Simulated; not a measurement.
The numbers below are computed, except where a source is named.
Species: Po50+. Configuration: [Ar] 3d10 4s2 4p4. Level of theory: scalar-relativistic Kohn-Sham, PBEsol, spin-polarised, spherical densities, finite nucleus; open shells are filled with parallel spins first (spin-orbit coupling, left out, can overturn this in heavy ions); Fermi nuclear charge, rms radius 5.5628 fm (a radial shooting solver on a logarithmic mesh with Libxc functionals).

Radial electron density D(r) = 4 pi r^2 rho(r):

r (bohr)  D(r) (e/bohr)    spin D(r)
0.00108           15.51   -0.0000549
0.001217          18.32  -0.00000260
0.001373          21.58    0.0000898
0.001547          25.32     0.000244
0.001745          29.61     0.000492
0.001967          34.46     0.000883
0.002218          39.92      0.00149
0.002481          45.56      0.00233
0.002797          52.18      0.00367
0.003154          59.36      0.00568
0.003556          67.01      0.00865
0.004009          74.99       0.0130
0.004521          83.11       0.0194
0.005097          91.12       0.0285
0.005747          98.72       0.0417
0.006428          105.1       0.0589
0.007247          110.9       0.0845
0.008171          115.2        0.120
0.009213          117.7        0.169
0.01039           118.2        0.234
0.01171           116.9        0.321
0.01321           114.1        0.432
0.01489           110.4        0.572
0.01665           107.1        0.728
0.01878           104.7        0.921
0.02117           104.8         1.13
0.02387           108.2         1.34
0.02691           115.5         1.53
0.03035           125.9         1.64
0.03421           138.0         1.66
0.03858           149.2         1.53
0.04315           156.3         1.28
0.04865           158.0        0.876
0.05485           152.8        0.429
0.06185           142.0       0.0802
0.06973           129.1      0.00342
0.07862           119.1        0.342
0.08864           116.2         1.11
0.09995           121.3         2.13
0.1118            130.6         2.96
0.126             138.9         3.28
0.1421            138.5         2.74
0.1602            125.7         1.51
0.1807            102.5        0.296
0.2037            76.05       0.0607
0.2297            54.23         1.41
0.259             41.05         4.06
0.2896            35.18         6.68
0.3266            31.19         8.29
0.3682            25.68         7.95
0.4151            18.06         6.02
0.4681            10.39         3.62
0.5278            4.762         1.71
0.595             1.703        0.629
0.6709           0.4637        0.176
0.7504           0.1050       0.0407
0.8461          0.01549      0.00615
0.954          0.001581     0.000643
1.076         0.0001070    0.0000444

D(r) has 3 maxima, at r = 0.0101, 0.0471, 0.133 bohr, and minima at 0.0199, 0.0872 bohr, inside which lie 1.86, 10.92 electrons.

The calculation behind this needed 0.17 s of wall time on one thread (processor not recorded).
